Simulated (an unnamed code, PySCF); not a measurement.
C2H5ClF2Si, SMILES CC(F)(F)[SiH2]Cl.

The structure is a stationary point at PBE0-D3(BJ)/def2-SVP. This is a generated structure with no PubChem entry under its InChIKey; it may be hypothetical. One conformer was computed; it need not be the lowest.

Vertical ionisation energy (IE) and electron affinity (EA) in eV. Rows of orbital energies are one-electron estimates. Where ΔSCF, EOM or ADC give a negative EA the extra electron is unbound and the value depends on the basis.

```csv
level,IE,EA
"−ε(HOMO), −ε(LUMO), PBE0/def2-TZVP (PySCF)",8.56,0.11
"−ε(HOMO), −ε(LUMO), PBE/def2-TZVP (PySCF)",7.08,1.02
"ΔSCF, CAM-B3LYP/def2-SVPD (unnamed code), final states of multiplicity 2 and 2",10.99,-1.34
"ΔSCF, PBE/def2-SVPD (unnamed code), final states of multiplicity 2 and 2",10.18,-1.04
```

**Question.** What vertical singlet–triplet gap does ΔSCF give with CAM-B3LYP/def2-SVPD (unnamed code) and with PBE/def2-SVPD (unnamed code)? (The exact figures need the calculation; the answer reports its results.)

**Answer.** 7.05 and 6.03 eV (triplet above singlet where positive).
